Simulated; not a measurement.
A set of 12 reactions (isomerisation), with CCSD(T)/CBS values in kJ/mol:

```tsv
reaction	ΔE
`CC(C)=CCl` → `C=CC(C)Cl`	8.9
`B[SiH2][SiH](C)F` → `F[SiH2]BC[SiH3]`	-11.3
`C[NH][In]([CH3])[Cl]` → `C[CH2][In]([NH2])[Cl]`	-32.6
`CB1N=C1C` → `BNC=C=C`	48.4
`O=CC(F)[SiH2]Cl` → `FC1(CCl)O[SiH2]1`	116.3
`C1=CCNCC1` → `CC(C)(C)C#N`	-67.7
`[CH3][SnH]([OH])[F]` → `C[O][SnH2][F]`	102.5
`O/C(=C\F)[SiH2]F` → `OC1[SiH2]C1(F)F`	302.9
`C/N=C\B1C[SiH2]1` → `BC(C)([SiH3])C#N`	-153.5
`OBCCCl` → `COBCCl`	58.3
`C#C[O][GeH2][SiH3]` → `O[SiH2]C#[C][GeH3]`	-193.0
`CB[SiH](F)F` → `C[SiH2]B(F)F`	-16.7
```

Isolated molecules relaxed with PBE0-D4/def2-TZVP; ΔE leaves out vibrations. CCSD(T)/CBS is the MP2 limit (def2-TZVPP, def2-QZVPP) plus CCSD(T) − MP2 in def2-TZVPP, frozen cores. Double bonds are as drawn, so ΔE can hold a change between cis and trans. Functionals use def2-TZVPP. Elements past krypton have def2 core potentials. For Ge, In, Sn outer-core shells are correlated without core-valence functions, which leaves a few kJ/mol of doubt a bond. Scalar relativity is left out up to krypton. One conformer a species, not always the lowest.

Q: Give the mean, mean absolute and largest difference (level minus CCSD(T)/CBS, kJ/mol) for: r2SCAN-D4, PBE0-D4, ωB97M-V, B2PLYP, r2SCAN, HF/def2-TZVPP, MP2/def2-TZVPP, SCS-MP2/def2-TZVPP, CCSD(T)/def2-TZVPP, MP2/def2-QZVPP, SCS-MP2/def2-QZVPP, HF/CBS(def2), MP2/CBS(def2), CCSD/CBS(def2). (Best estimate.)

A: Computed: 
| level | mean | mean absolute | largest |
| --- | --- | --- | --- |
| r2SCAN-D4 | 2.9 | 10.2 | 28.7 |
| PBE0-D4 | 5.3 | 14.8 | 33.1 |
| ωB97M-V | 0.5 | 6.4 | -15.2 |
| B2PLYP | -0.7 | 4.7 | -8.4 |
| r2SCAN | 2.9 | 10.2 | 29.6 |
| HF/def2-TZVPP | -0.6 | 17.0 | -46.6 |
| MP2/def2-TZVPP | -2.7 | 7.6 | -21.3 |
| SCS-MP2/def2-TZVPP | -4.2 | 8.2 | -29.5 |
| CCSD(T)/def2-TZVPP | -2.1 | 3.7 | -8.5 |
| MP2/def2-QZVPP | -1.4 | 7.5 | -17.2 |
| SCS-MP2/def2-QZVPP | -2.8 | 7.5 | -25.4 |
| HF/CBS(def2) | -0.2 | 17.5 | -46.1 |
| MP2/CBS(def2) | -0.6 | 7.5 | -14.4 |
| CCSD/CBS(def2) | 0.5 | 2.4 | -6.4 |

The largest T1 diagnostic in the set is 0.014, for `C[O][SnH2][F]` (customary mark 0.02).

CCSD(T)/CBS is a level of theory with its own doubt, and the functionals carry their triple-zeta basis error, so these figures describe this set and don't rank the functionals.

Wall times of runs on species here (9 to 15 atoms): PBE0-D4/def2-TZVPP single point (24 runs), 1.6 to 23 s each on 2 to 4 threads, plus one NVIDIA H100 GPU for 4 of the runs; B97M-V/def2-TZVPP single point (12 runs), 2.9 to 13 s each on 2 to 4 threads, plus one NVIDIA H100 GPU for 2 of the runs; PBE0-D4/def2-TZVP relaxation (24 runs), 9.5 s to 3.7 min each on 2 to 4 threads, plus one NVIDIA H100 GPU for 4 of the runs; CCSD(T)/def2-TZVPP single point (24 runs), 5.5 s to 17 min each on 2 to 4 threads, plus one NVIDIA H100 GPU for 4 of the runs. They ran on various AMD EPYC, Arm Neoverse and Intel Xeon processors (where recorded). Some hosts and some GPUs were shared with other jobs. The program was a development build.
